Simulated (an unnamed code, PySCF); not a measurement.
Molecule: CaCl, net charge 1, singlet state. 
Geometry from a B3LYP-D3(BJ)/def2-TZVP (unnamed code) optimisation:
```
Ca
Cl 1 2.3310
```
Charge +1, spin multiplicity 1.

Wanted: vertical ionisation energy (to the doublet state of charge +2; each state is the SCF solution reached for its spin), in eV. Frozen core in correlated methods unless marked; unrestricted references for open shells; no spin-orbit coupling. The frozen core is the preceding noble-gas configuration, with the filled d and f shells of earlier blocks. The outer core of K, Ca and their heavier congeners is not correlated, a term that matters for these elements. No relativistic terms. CBS marks a two-point X^-3 extrapolation of the correlation energy; Hartree-Fock from the larger set. The bracket is a focal-point correction in the basis named.

| level | program | vertical ionisation energy (eV) |
|---|---|---|
| HF/def2-QZVPPD | unnamed code | 14.21 |
| r2SCAN/def2-TZVPD | unnamed code | 15.77 |
| B3LYP/def2-TZVPD | unnamed code | 15.79 |
| PBE0/def2-TZVPD | unnamed code | 15.70 |
| BHLYP/def2-TZVPD | unnamed code | 15.44 |
| B2PLYP/def2-TZVPD | unnamed code | 15.56 |
| MP2/def2-TZVPPD | unnamed code | 15.41 |
| RI-MP2/def2-TZVPPD | unnamed code | 15.41 |
| RI-MP2/def2-QZVPPD | unnamed code | 15.55 |
| RI-MP2/CBS(def2-TZVPPD,def2-QZVPPD) | unnamed code | 15.64 |
| SCS-MP2/def2-QZVPPD | unnamed code | 15.46 |
| RI-MP2/CBS(def2-TZVPPD,def2-QZVPPD)+[CCSD(T)-MP2]/def2-SVPD | unnamed code | 15.53 |
| RI-MP2/CBS(def2-TZVPPD,def2-QZVPPD)+[CCSD(T)-MP2]/def2-TZVPPD | unnamed code | 15.52 |
| RI-MP2/CBS(def2-TZVPPD,def2-QZVPPD)+[CCSD(T)-MP2]/def2-QZVPPD | unnamed code | 15.53 |

For comparison, minus the highest occupied orbital energy (PySCF): 12.29 eV at TPSSh/def2-TZVPD, 13.03 eV at PW6B95/def2-TZVPD, 11.87 eV at BP86/def2-TZVPD.
